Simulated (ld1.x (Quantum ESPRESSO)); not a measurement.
cobalt: RRKJ pseudisation with PBE, scalar-relativistic reference atom.

Input for ld1.x (Quantum ESPRESSO) 7.5:

```
&input
   title='Co', zed=27., rel=1, dft='PBE', iswitch=3,
   config='[Ar] 3d7 4s2 4p0',
   nld=3, rlderiv=1.90, eminld=-7.0, emaxld=5.0, deld=0.02
 /
 &inputp
   pseudotype=2, tm=.false., rho0=0.001, lloc=2,
   nlcc=.true.,
   file_pseudopw='Co.UPF', file_wfcaegen='ae.wfc', file_wfcncgen='nc.wfc', file_beta='beta', file_chi='chi'
 /
3
4S  1  0   2.00   0.00  1.60  1.60  0.0
3P  2  1   6.00   0.00  1.35  1.35  0.0
3D  3  2   7.00   0.00  1.75  1.75  0.0
 &test
   configts(1)='3p6 3d7 4s2 4p0'
 /
```

Command:

```bash
ld1.x < Co.in > Co.out
```

Output (shortened: banner, matrices, multipoles, cross overlaps and the repeated all-electron block are left out):

```
[... start of the log left out ...]

     normalization and overlap integrals

     s(1S/1S) =  1.000000  <r> =   0.0562  <r2> =    0.0042  r(max) =   0.0366
     s(2S/2S) =  1.000000  <r> =   0.2555  <r2> =    0.0770  r(max) =   0.2131
     s(2P/2P) =  1.000000  <r> =   0.2250  <r2> =    0.0622  r(max) =   0.1723
     s(3S/3S) =  1.000000  <r> =   0.7736  <r2> =    0.6913  r(max) =   0.6648
     s(3P/3P) =  1.000000  <r> =   0.8160  <r2> =    0.7864  r(max) =   0.6816
     s(3D/3D) =  1.000000  <r> =   1.0711  <r2> =    1.5569  r(max) =   0.6648
     s(4S/4S) =  1.000000  <r> =   2.8937  <r2> =    9.7888  r(max) =   2.3202
     s(4P/4P) =  1.000000  <r> =   4.4224  <r2> =   23.7598  r(max) =   3.2517

     ------------------------ End of All-electron run ------------------------

     --------------------- Generating NC pseudopotential ---------------------

      Generating local pot.: lloc=2, matching radius rcloc =   1.7500

      Computing core charge for nlcc:

       r > 0.37 : true rho core
       r < 0.37 : rho core = a sin(br)/r    a=  50.57  b=   6.92

      Integrated core pseudo-charge :   5.57
     Message from routine compute phi:
     negative determinant

      ld=   0.887386 f2ae  0.921468 faenor  0.095228
           0        1194        1193   99.899345491426374

 %%%%%%%%%%%%%%%%%%%%%%%%%%%%%%%%%%%%%%%%%%%%%%%%%%%%%%%%%%%%%%%%%%%%%%%%%%%%%%
     Error in routine compute_chi (1):
     n is too large
 %%%%%%%%%%%%%%%%%%%%%%%%%%%%%%%%%%%%%%%%%%%%%%%%%%%%%%%%%%%%%%%%%%%%%%%%%%%%%%

     stopping ...
```

The run stopped because the Bessel-function wave could not be built (negative determinant in compute_phi), and the routine for χ then failed on it.

The run took about 0.11 s on one core of a shared server CPU.
